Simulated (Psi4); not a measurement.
C$_{4}$H$_{12}$Al$_{2}$Br$_{2}$, singlet, at a GFN2-xTB geometry (such geometries of metal compounds can be far from the true shape). Base run: M06-2X/STO-3G in Psi4 1.11.

Here is a job for Psi4.
```
memory 2 GB

molecule mol {
0 1
  Al    1.738227   -0.031193   -0.009162
  Al   -1.739287    0.031253    0.015821
  Br    0.031813    1.793025   -0.004860
  C     2.378609   -0.040054    1.866934
  H     2.966159   -0.933929    2.106024
  H     1.563816   -0.006614    2.604895
  H     3.025311    0.815650    2.092495
  C     2.372051   -0.047350   -1.887159
  H     2.957178   -0.943540   -2.123766
  H     3.019131    0.806091   -2.119689
  H     1.554293   -0.016584   -2.621917
  Br   -0.032151   -1.792889   -0.005045
  C    -2.350495    0.036280    1.901714
  H    -2.973214   -0.833216    2.141937
  H    -2.954423    0.917417    2.146776
  H    -1.522839    0.025192    2.625985
  C    -2.398007    0.050558   -1.853635
  H    -3.060462   -0.793603   -2.076221
  H    -1.589814    0.006023   -2.598272
  H    -2.972507    0.954964   -2.085260
}

set basis sto-3g
set reference rks

energy('m06-2x')
print_variables()
```

Each row names what was changed in the base input (with any setting that the change needs).

| change | basis functions | E (Eh) | dipole (D) | core-seconds (rough) | outcome |
|---|---|---|---|---|---|
| base | 86 | -5729.15976 | 0.01 | 20 | converged |
| basis = 3-21G | 132 | -5764.71872 | 0.01 | 20 | converged |
| basis = 6-31G | 144 | -5791.39189 | 0.02 | 30 | converged |
| basis = def2-SV(P) | 180 | -5792.07420 | 0.01 | 30 | converged |
| basis = 6-31G* | 192 | -5791.59750 | 0.01 | 40 | converged |
| basis = pcseg-1 | 206 | … | 0.01 | 40 | converged |
| basis = cc-pVDZ | 206 | -5792.20854 | 0.01 | 60 | converged |
| basis = def2-SVP | 216 | … | 0.01 | 40 | converged |
| basis = cc-pV(D+d)Z | 216 | -5792.21831 | 0.01 | 70 | converged |
| basis = 6-31G** | 228 | - | - | - | input refused |
| basis = def2-SVPD | … | … | 0.01 | 100 | converged |
| basis = aug-cc-pVDZ | 326 | - | - | - | input refused |
| basis = aug-pcseg-1 | 326 | -5792.36385 | 0.01 | 100 | converged |

Problem. What belongs in the gaps?

Solution. 
- basis = pcseg-1, E (Eh): -5792.34763
- basis = def2-SVP, E (Eh): -5792.10186
- basis = def2-SVPD, basis functions: 306
- basis = def2-SVPD, E (Eh): -5792.12045

Totals compare only among sets that treat the same electrons; sets with core potentials leave the core out.

- basis = 6-31G**: ended with `Fatal Error: DFHelper: not enough memory for (p shell) AO blocking! required`
- basis = aug-cc-pVDZ: ended with `Fatal Error: DFHelper: not enough memory for (p shell) AO blocking! required`
